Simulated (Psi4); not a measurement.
C3H7O, charge -1, singlet, geometry from GFN2-xTB (a state made from the parent by changing its charge) (a gas-phase anion, which may not be bound at this level); CCSD(T)/STO-3G (Psi4 1.11).

Input for Psi4:
```
memory 2 GB

molecule {
-1 1
  C    -1.12756485   -0.86254640   -0.00779438
  C    -0.07437412    0.29509857   -0.23654507
  C     1.33993498   -0.41286726   -0.22263065
  O    -0.18679928    1.30115493    0.57799842
  H    -0.98941245   -1.28728552    0.98628130
  H    -1.02648925   -1.65506640   -0.75421189
  H    -2.13317199   -0.44792335   -0.06537123
  H    -0.22350034    0.57876120   -1.35559147
  H     1.52767070   -0.82857028    0.76712799
  H     1.39943842   -1.21296341   -0.96542862
  H     2.11188314    0.32569888   -0.43497280
}

set basis sto-3g

energy('ccsd(t)')
print_variables()
```

Q: Write the output that Psi4 gives for this input, abridged.

A: 
```
   => Loading Basis Set <=

    Name: STO-3G
    Role: ORBITAL
    Keyword: BASIS

         ---------------------------------------------------------
                                   SCF
               by Justin Turney, Rob Parrish, Andy Simmonett
                          and Daniel G. A. Smith
                              RHF Reference
         ---------------------------------------------------------

  ==> Geometry <==

    Molecular point group: c1
    Full point group: C1

    Geometry (in Angstrom), charge = -1, multiplicity = 1:

       Center              X                  Y                   Z               Mass
    ------------   -----------------  -----------------  -----------------  -----------------
         C           -1.116383530637    -0.938504553430    -0.038361330471    12.000000000000
         C           -0.063192800637     0.219140416570    -0.267112020471    12.000000000000
         C            1.351116299363    -0.488825413430    -0.253197600471    12.000000000000
         O           -0.175617960637     1.225196776570     0.547431469529    15.994914619570
         H           -0.978231130637    -1.363243673430     0.955714349529     1.007825032230
         H           -1.015307930637    -1.731024553430    -0.784778840471     1.007825032230
         H           -2.121990670637    -0.523881503430    -0.095938180471     1.007825032230
         H           -0.212319020637     0.502803046570    -1.386158420471     1.007825032230
         H            1.538852019363    -0.904528433430     0.736561039529     1.007825032230
         H            1.410619739363    -1.288921563430    -0.995995570471     1.007825032230
         H            2.123064459363     0.249740726570    -0.465539750471     1.007825032230

  Running in c1 symmetry.

  Rotational constants: A =      0.29710  B =      0.27632  C =      0.16288 [cm^-1]
  Rotational constants: A =   8906.88283  B =   8283.85486  C =   4883.03733 [MHz]
  Nuclear repulsion =  125.542207274132792

  Charge       = -1
  Multiplicity = 1
  Electrons    = 34
  Nalpha       = 17
  Nbeta        = 17

  ==> Algorithm <==

  SCF Algorithm Type is PK.
  DIIS enabled.
  MOM disabled.
  Fractional occupation disabled.
  Guess Type is SAD.
  Energy threshold   = 1.00e-08
  Density threshold  = 1.00e-08
  Integral threshold = 1.00e-12

  ==> Primary Basis <==

  Basis Set: STO-3G
    Blend: STO-3G
    Number of shells: 19
    Number of basis functions: 27
    Number of Cartesian functions: 27
[...]
  @RHF Final Energy:  -189.87830263235810
    Total Energy =                       -189.8783026323580998
[...]
             16   3        -0.0065817777

    Largest TIjAb Amplitudes:
     14  14   9   9        -0.0521437128
     12  12   2   2        -0.0414313763
     11  11   4   4        -0.0342642983
     13  13   0   0        -0.0330018840
     13  13   7   7        -0.0296488612
     15  15   2   2        -0.0295942443
     14  15   9   2        -0.0247295911
     15  14   2   9        -0.0247295911
      9   9   1   1        -0.0245452855
     16  16   0   0        -0.0233087162

    SCF energy       (wfn)                    = -189.878302632358100
    Reference energy (file100)                = -189.878302632358100

    Opposite-spin MP2 correlation energy      =   -0.163993549909691
    Same-spin MP2 correlation energy          =   -0.025655580352349
    Singles MP2 correlation energy            =   -0.000000000000000
    MP2 correlation energy                    =   -0.189649130262040
      * MP2 total energy                      = -190.067951762620140

    Opposite-spin CCSD correlation energy     =   -0.221114540611679
    Same-spin CCSD correlation energy         =   -0.023736586261625
    Singles CCSD correlation energy           =    0.000000000000000
    CCSD correlation energy                   =   -0.244851126873304
      * CCSD total energy                     = -190.123153759231400

            **************************
            *                        *
            *        CCTRIPLES       *
            *                        *
            **************************

    Wave function   =    CCSD_T
    Reference wfn   =      RHF

    Nuclear Rep. energy (wfn)                =  125.542207274132792
    SCF energy          (wfn)                = -189.878302632358100
    Reference energy    (file100)            = -189.878302632358100
    CCSD energy         (file100)            =   -0.244851126873304
    Total CCSD energy   (file100)            = -190.123153759231400

    Number of ijk index combinations:              969
    Approx. words needed per explicit thread:            4000
    Number of threads for explicit ijk threading:    1

    MKL num_threads set to 1 for explicit threading.

    (T) energy                                =   -0.005081865978783
      * CCSD(T) total energy                  = -190.128235625210181

  Variable Map:
  ----------------------------------------------------------------------------
[...]
  Array Variable Map:
  ----------------------------------------------------------------------------
[...]
[...]
```
